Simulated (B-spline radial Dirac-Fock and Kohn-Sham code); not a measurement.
Scattering functions of Pu³⁷⁺

System: plutonium as Pu³⁷⁺, [Kr] 4d10 4f11.

The computed values come from a B-spline atomic structure program: relativistic Hartree-Fock (Dirac-Fock) wave functions, averaged over the configuration. f₀ is the Fourier transform of the spherical electron density, S the Waller-Hartree incoherent function, and s = sin θ/λ.

```
s (Å⁻¹)      f₀       S
      0  57.000   0.000
   0.05  56.929   0.050
    0.1  56.717   0.201
   0.15  56.366   0.449
    0.2  55.880   0.791
   0.25  55.264   1.223
    0.3  54.524   1.737
   0.35  53.669   2.327
    0.4  52.707   2.984
   0.45  51.648   3.702
    0.5  50.502   4.470
    0.6  47.993   6.125
    0.7  45.271   7.883
    0.8  42.425   9.686
    0.9  39.542  11.487
      1  36.697  13.251
    1.1  33.955  14.955
    1.2  31.367  16.587
    1.4  26.785  19.625
    1.6  23.085  22.387
    1.8  20.237  24.923
      2  18.105  27.274
    2.5  14.784  32.432
      3  12.664  36.560
    3.5  10.800  39.735
      4   9.098  42.187
      5   6.600  45.751
      6   5.295  48.258
```

f₀ starts at the number of electrons, 57, and has fallen to half at s ≈ 1.33 Å⁻¹. The sum of ⟨r²⟩ over the electrons is 3.856 bohr².
